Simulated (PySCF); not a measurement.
## Working with the constants of CmN

PBE constants of CmN, octet, about 7.3 electrons in the 5f shell (Mulliken) (Cm ANO-RCC-VDZP, N ANO-RCC-VDZP; spin-free X2C with a Gaussian nucleus (PySCF 2.14); masses 247.0703 and 14.0031 u):

- ωe: 805.7 cm⁻¹
- ωexe: 3.2 cm⁻¹
- Be: 0.39535 cm⁻¹
- αe: 0.00248 cm⁻¹
- D (centrifugal): 3.81e-07 cm⁻¹
- De to Cm (5f7 6d1 7s2) + N: 5.43 eV

Task: Give the vibrational terms G(v) and spacings up to v = 3.

Result: G(v) = ωe(v+½) − ωexe(v+½)².

```
v  G(v) (cm⁻¹)  G(v) − G(v−1)  Bv (cm⁻¹)
0          402                    0.3941
1         1201            799     0.3916
2         1994            793     0.3891
3         2781            787     0.3867
```

Task: How well does the Morse estimate ωe²/(4ωexe) reproduce De, and what is D0?

Result: It gives 6.29 eV, 116 % of the computed De. D0 = De − G(0) = 5.43 − 0.05 = 5.38 eV.

These are scalar-relativistic numbers at best; spin–orbit coupling would shift them, the dissociation energy most. With d or f electrons several states lie close, and the lowest PBE0 determinant need not be the measured ground state.
